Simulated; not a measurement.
Am XLIV, 52 electrons, occupied as [Kr] 4d10 4f6.

All-electron calculation, scalar-relativistic Kohn-Sham, SCAN, spin-polarised, spherical densities, finite nucleus; open shells are filled with parallel spins first (spin-orbit coupling, left out, can overturn this in heavy ions); meta-GGA in the generalised Kohn-Sham scheme; Fermi nuclear charge, rms radius 5.9048 fm. Program: a radial shooting solver on a logarithmic mesh with Libxc functionals.

Energy parts (eV):
| part | energy |
|---|---|
| total | -796124.09 |
| kinetic | 953372.02 |
| electron-nucleus | -1932131.02 |
| Hartree | 194309.93 |
| exchange-correlation | -11675.01 |

Orbitals (lengths in bohr, moments of r in powers of bohr; <r^-3> diverges for s and p1/2; r(90%) holds 90 % of the orbital's charge):
orbital	occ.	eigenvalue (eV)	<1/r>	r(90%)	<r^-3>
1s up	1	-127328.0	130.0	0.0242	-
1s down	1	-127328.1	130.0	0.0242	-
2s up	1	-25588.65	30.70	0.0854	-
2s down	1	-25587.91	30.70	0.0854	-
2p up	3	-21340.50	25.18	0.0840	54560
2p down	3	-21339.83	25.18	0.0840	54570
3s up	1	-7851.699	11.33	0.206	-
3s down	1	-7840.978	11.35	0.206	-
3p up	3	-6673.544	9.792	0.217	13540
3p down	3	-6661.261	9.809	0.217	13590
3d up	5	-5703.908	9.037	0.204	1457
3d down	5	-5693.637	9.051	0.204	1463
4s up	1	-3219.653	5.162	0.416	-
4s down	1	-3201.881	5.145	0.417	-
4p up	3	-2811.826	4.576	0.446	4071
4p down	3	-2795.459	4.559	0.447	4035
4d up	5	-2430.940	4.208	0.460	422.2
4d down	5	-2414.023	4.191	0.461	417.8
4f up	6	-2064.171	3.929	0.441	102.4

The highest occupied level is 4f up at -2064.2 eV. For comparison, the ionisation energy in NIST's Atomic Spectra Database is 2070 eV (theoretical). In exact Kohn-Sham theory the highest level is minus the ionisation energy; the functional's error, spin-orbit coupling or QED terms that a run lacks, the filling of open shells and the uncertainty of a tabulated value can all part the two. The electron density at the nucleus is 8.735e+06 e/bohr^3 (large components only). The density falls to 0.001 e/bohr^3 at r = 0.94 bohr. The spin density at the nucleus is -172.8 e/bohr^3 (1s -0.1, 2s -52.9, 3s -423.6, 4s 303.8). Spin moment in Bohr magnetons: 6.

Empty levels of this run are not shown, since the potential may be unsettled where no density lies.

Run time: the calculation behind this took 0.18 s on one thread (processor not recorded).
